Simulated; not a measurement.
Reactions of C2H6F2Zr, SMILES `[CH3][Zr]([CH3])([F])[F]`.

Computed with an electronic-structure code on PBE0-D4/def2-TZVP structures; ΔE is electronic, products minus reactants. CCSD(T)/CBS is the MP2 limit (def2-TZVPP, def2-QZVPP) plus CCSD(T) − MP2 in def2-TZVPP, frozen cores. This one scheme is used for every species. DFT in def2-TZVPP. Elements past krypton have def2 core potentials. For Ge, Nb, Zr outer-core shells are correlated without core-valence functions, which leaves a few kJ/mol of doubt a bond. Scalar relativity is left out up to krypton. One conformer a species, not always the lowest.

| reaction | RPA@PBE/def2-TZVPP (kJ/mol) | revPBE-D4 (kJ/mol) | CCSD(T)/CBS(def2) (kJ/mol) |
| --- | --- | --- | --- |
| `[CH3][Zr]([CH3])([F])[F]` + `[F][ZnH]` → `[CH3][Zr]([F])([F])[F]` + `[CH3][ZnH]` | -124 | -129 | -120 |
| `[CH3][Zr]([CH3])([F])[F]` + `BO` → `[CH3][Zr]([OH])([F])[F]` + `BC` | -36 | -40 | -44 |
| `[CH3][Zr]([CH3])([F])[F]` + `[NH2][Nb](=[O])([OH])[OH]` → `[CH3][Zr]([NH2])([F])[F]` + `[CH3][Nb](=[O])([OH])[OH]` | -45 | -40 | -42 |
| `[CH3][Zr]([CH3])([F])[F]` + `C[N](C)[GeH3]` → `C[N](C)[Zr]([CH3])([CH3])[F]` + `[F][GeH3]` | 46 | 56 | 55 |

Largest T1 diagnostic: 0.022, for `[NH2][Nb](=[O])([OH])[OH]`.

Wall-clock times of runs on species here: PBE0-D4/def2-TZVP vibrational analysis (11 runs), 9.5 s to 3.4 min each. They ran on 2 to 4 threads of various AMD EPYC and Arm Neoverse processors (where recorded), plus one NVIDIA H100 GPU for one of the runs. Some shared hosts and GPUs; development build.
